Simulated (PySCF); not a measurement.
C9H13F.
Numbering: `[CH2:1]=[CH:2][C@@H:3]1[CH2:4][C@@H:5]2[CH2:6][C@:7]2([CH2:8][F:9])[CH2:10]1` (hydrogens: H11, H12 on C1; H13 on C2; H14 on C3; H15, H16 on C4; H17 on C5; H18, H19 on C6; H20, H21 on C8; H22, H23 on C10)

The closed-shell ground state was solved at several levels (PySCF, density fitting, gas phase, non-relativistic). The structure is a single PBE0-D3(BJ)/def2-SVP conformer in the gas phase; no vibrational or solvent corrections.

```json
{"level": "PBE0/pcSseg-1", "basis functions": "235", "total energy (Eh)": "-450.0041", "HOMO (eV)": "-7.36", "LUMO (eV)": "0.36", "gap (eV)": "7.72", "dipole (D)": "1.64"}
{"level": "HF/pcSseg-1", "basis functions": "235", "total energy (Eh)": "-447.6890", "HOMO (eV)": "-9.72", "LUMO (eV)": "4.22", "gap (eV)": "13.94", "dipole (D)": "1.90"}
```

Estimate the row for CAM-B3LYP/def2-SVPD, a basis of 307 functions; the other rows only guide the guess.

Total energy -450.0408 Eh, HOMO -8.71 eV, LUMO 1.33 eV, gap 10.04 eV, dipole 1.80 D.

Over all these levels, which gives the widest orbital gap and which the narrowest?

HF/pcSseg-1 (Hartree–Fock, all exact exchange) has the widest, 13.94 eV, and PBE0/pcSseg-1 (global hybrid, 25 % exact exchange) the narrowest, 7.72 eV. The two share the basis. From the narrowest to the widest the HOMO moves by -2.36 eV and the LUMO by +3.86 eV. The HOMO need not be the same orbital at Hartree–Fock and at DFT levels.

How far do the dipole and the HOMO energy spread over the levels?

The dipole runs from 1.64 to 1.90 D (mean 1.78 D) and the HOMO from -9.72 to -7.36 eV.

Wall-clock times with 23 atoms in the input: HF/pcSseg-1 NMR shielding, 26 s; PBE0/pcSseg-1 NMR shielding, 53 s; TDDFT CAM-B3LYP/def2-SVPD, 13 min. They ran on one thread (processor not recorded). This isn't a like-for-like benchmark.
